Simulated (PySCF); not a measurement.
## SMILES [O-][n+]1cccc(Br)c1, C5H4BrNO

Geometry:
```tsv
atom	x (Å)	y (Å)	z (Å)
O1	-1.905	2.312	-0.078
N2	-1.397	1.174	-0.024
C3	-2.181	0.051	0.038
C4	-1.624	-1.211	0.097
C5	-0.242	-1.392	0.096
C6	0.540	-0.240	0.032
Br7	2.416	-0.364	0.024
C8	-0.034	1.018	-0.026
H9	-3.249	0.266	0.036
H10	-2.295	-2.070	0.145
H11	0.211	-2.382	0.142
H12	0.521	1.952	-0.078
```

Method used: quadratic response CAM-B3LYP/aug-cc-pVDZ first hyperpolarisability, Taylor convention, gas phase (PySCF 2.14.0). Geometry: PBE0-D3(BJ)/def2-SVP.

The calculation is non-relativistic, which matters for the atoms heavier than Zn.

**Question.** Give the tensor of the second harmonic β(−2ω;ω,ω) at 1907 nm in the axes of these coordinates.

**Answer.** In au, Taylor convention; rows are the first index (the induced dipole):
```tsv
	xx	yy	zz	xy	xz	yz
x	+97.7	-94.4	-27.8	+30.4	-2.7	+3.5
y	+28.9	+193.6	+51.4	-94.8	+3.6	-3.9
z	-2.6	-4.0	-7.0	+3.6	-27.1	+50.1
```
Norm of βᵢ = ⅓ Σⱼ (βᵢⱼⱼ + βⱼᵢⱼ + βⱼⱼᵢ): 275.5 au, hyper-Rayleigh value 118.5 au.

Run time: the PySCF run behind this (12 atoms in its input) took 59 s of wall time on one thread of Arm Neoverse V1, with a peak memory of 1.2 GiB. The host was shared with other jobs.
